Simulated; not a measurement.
Results of a calculation; reference values are marked as such.
Correlation energies from several functionals, in hartree. Species: Ba10+ [Kr] 4d10; Am+ [Rn] 5f7 7s1; Mc [Rn] 5f14 6d10 7s2 7p3. Code: a radial shooting solver on a logarithmic mesh with Libxc functionals. Model: non-relativistic Kohn-Sham, PBE, spin-polarised, spherical densities, point nucleus. Every spin shell is full or empty, so the densities are truly spherical. Functionals are evaluated on that one density, not self-consistently.

functional    Ba10+      Am+       Mc
PW92        -4.8432  -9.9795  -12.518
Wigner      -2.5141  -4.9848  -6.1785
Chachiyo    -4.7887  -9.8689  -12.395
PBEsol      -3.0044  -6.6387  -8.4608
LYP         -2.4733  -5.1313  -6.3906
P86         -3.0317  -6.6712  -8.5161
OP (B88)    -2.4434  -5.0441  -6.3060
TPSS        -2.6645  -5.9457  -7.6107
r2SCAN      -2.6330  -6.0244  -7.6711
B95         -3.3412  -7.4330  -9.5406
Tao-Mo      -2.5786  -5.8346  -7.4853

Time and hardware: 3 timed runs behind this needed 0.28 to 0.54 s of wall time each, on one thread (processor not recorded).
